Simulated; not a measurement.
## One reagent, a row of partners

Four-centre ligand exchange: H₂S meets different compounds of Al. Each row is one chosen step, not always the lowest open to these reactants.

Gas-phase electronic energies, without zero-point energy, by CCSD(T) at an estimated basis limit (MP2 extrapolated from triple and quadruple zeta, plus CCSD(T) − MP2 in triple zeta); the program, def2-TZVPP and QZVPP, frozen cores, on PBE0-D4/def2-TZVP structures. Extrapolation: Hartree–Fock as exp(−7.88 √X), correlation as X^−2.97. All energies, in kcal/mol, count from the separated reactants, without counterpoise correction; the start and end structures are the complexes reached by relaxing down from the saddle, and deeper ones may exist. Brackets give SMILES, or, where every atom is bracketed, only which atoms are joined. Steps whose reference was doubtful or whose search ended elsewhere are left out.

| reactants | products | broken | formed | start structure | saddle | end structure | saddle by PBE0-D4/TZ |
| --- | --- | --- | --- | --- | --- | --- | --- |
| C₃H₉Al ([CH3][Al]([CH3])[CH3]) + H₂S | C₂H₇AlS ([CH3][Al]([CH3])[SH]) + CH₄ | Al–C, H–S | Al–S, C–H | -10.72 | 5.26 | -34.37 | -0.12 |
| AlHOF₂ ([OH][Al]([F])[F]) + H₂S | AlHSF₂ ([F][Al]([F])[SH]) + H₂O, still joined by a dative Al–O bond | Al–O, H–S | Al–S, H–O | -16.90 | -5.31 | -22.20 | -10.44 |
| CH₅AlO ([CH3][O][AlH2]) + H₂S | AlH₃S ([AlH2][SH]) + CH₄O ([CH3][OH]), still joined by a dative Al–O bond | Al–O, H–S | Al–S, H–O | -10.56 | -3.46 | -20.37 | -7.94 |
| AlF₃ ([F][Al]([F])[F]) + H₂S | AlHSF₂ ([F][Al]([F])[SH]) + HF, still joined by a dative Al–F bond | Al–F, H–S | Al–S, F–H | -19.97 | ? | 1.04 | -3.60 |

(1) What is the height of the saddle for AlF₃ ([F][Al]([F])[F]) + H₂S? (An estimate is asked for; the value comes from the calculation.)

(2) How do the PBE0-D4 saddles lie against the coupled-cluster estimate?

No T1 diagnostic of these runs exceeds 0.013.

For scale, one of the runs: CCSD(T)/def2-TZVPP, 331 basis functions, launched by `dft run in.yaml --threads 8 --pin off --events-out ev --progress --plain --max-ram 19148MiB`. Hardware: 8 CPU threads of an Arm Neoverse V1, shared host. Wall time 5 min; peak host memory 14 GiB.

Results:

(1) The calculation gives: 1.75 kcal/mol relative to the separated reactants, between the members at -3.46 and 5.26; above its start structure the barrier is 1.75 − (-19.97) ≈ 21.72 kcal/mol.

(2) All lower, by 4.48 to 5.39 kcal/mol.
